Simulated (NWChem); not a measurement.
System: C2H4O3Si; SMILES O1C(O[SiH2]1)C=O

NWChem input:

```
start job
memory heap 200 mb stack 900 mb global 1100 mb
geometry units angstroms noautoz
  O      0.007871    -2.740032     0.000000
  C      0.394715    -1.607698     0.000000
  C     -0.526208    -0.396002     0.000000
  O     -0.218101     0.446907    -1.101575
  Si     0.211067     1.661811     0.000000
  O     -0.218101     0.446907     1.101575
  H      1.483587    -1.336519     0.000000
  H     -1.582441    -0.720094     0.000000
  H     -0.660437     2.865870     0.000000
  H      1.645772     2.050870     0.000000
end
basis spherical
  O library 6-31g*
  C library 6-31g*
  Si library 6-31g*
  H library 6-31g*
end
dft
  xc optx lyp
  iterations 150
  mulliken
end
task dft energy
```

Structure relaxed at the PBE0/def2-SVP level.

Problem. Give the results of this calculation. (OLYP/6-31G* (spherical d).) Quantities: energy (Ha); highest occupied level (eV); orbital gap (eV); dipole (D).

Solution. 
| Item | Value |
|---|---|
| energy (Ha) | -593.67 |
| highest occupied level (eV) | -5.59 |
| orbital gap (eV) | 3.32 |
| dipole (D) | 3.09 |
